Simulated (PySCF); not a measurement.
All of these have the formula C7H6N2. Method: TDDFT PBE0/def2-SVPD, vertical, gas phase, core orbitals frozen in the response (PySCF). Geometries: GFN2-xTB; one conformer of each isolated species. Triplets are in the Tamm–Dancoff approximation.

A. `N#CC1=C[C@@H]1CCC#N`
B. `N#Cc1ccccc1N`
C. `C#C/C(C#N)=N\C1CC1`

Lowest singlet levels (six at most, fewer where fewer were computed) with oscillator strengths:

1. 294 nm (f 0.002); 252 nm (f 0.474); 248 nm (f 0.000); 209 nm (f 0.101); 208 nm (f 0.002); 206 nm (f 0.001); T1 3.05 eV
2. 287 nm (f 0.088); 228 nm (f 0.053); 210 nm (f 0.012); 202 nm (f 0.085); 202 nm (f 0.490); 190 nm (f 0.005); T1 3.37 eV
3. 244 nm (f 0.001); 235 nm (f 0.127); 202 nm (f 0.005); 192 nm (f 0.000); 188 nm (f 0.003); 183 nm (f 0.007); T1 3.17 eV

Task: Match each spectrum to its molecule.

Result: 1 = C, 2 = B, 3 = A.
- A: S1 at 5.08 eV, HOMO-1→LUMO (93%); Löwdin shares by element: HOMO carbon 57% or more, nitrogen 14% or more (atoms not listed hold the other 29%); LUMO carbon 69% or more, nitrogen 19% or more; HOMO -8.22 and LUMO -2.27 eV.
- B: S1 at 4.32 eV, HOMO→LUMO (92%); Löwdin shares by element: HOMO carbon 39% or more, nitrogen 26% or more (atoms not listed hold the other 34%); LUMO carbon 47% or more, nitrogen 12% or more (atoms not listed hold the other 42%); HOMO -6.53 and LUMO -1.34 eV.
- C: S1 at 4.21 eV, HOMO-1→LUMO (96%); Löwdin shares by element: HOMO carbon 40% or more, nitrogen 16% or more (atoms not listed hold the other 45%); LUMO nitrogen 39%, carbon 31% or more (atoms not listed hold the other 29%); HOMO -7.81 and LUMO -2.44 eV; point group Cs, 1 of its 6 listed states under f = 0.0005.
B and C have S1 within 0.11 eV of each other; their strongest listed levels stand at 6.15 eV (f 0.490) and 4.91 eV (f 0.474).

Cost: 3 timed runs behind this (TDDFT PBE0/def2-SVPD; inputs of 15 atoms) needed 54 to 92 s of wall time each, on one thread of various Arm Neoverse and Intel Xeon processors. The hosts were shared, so the times are rough.
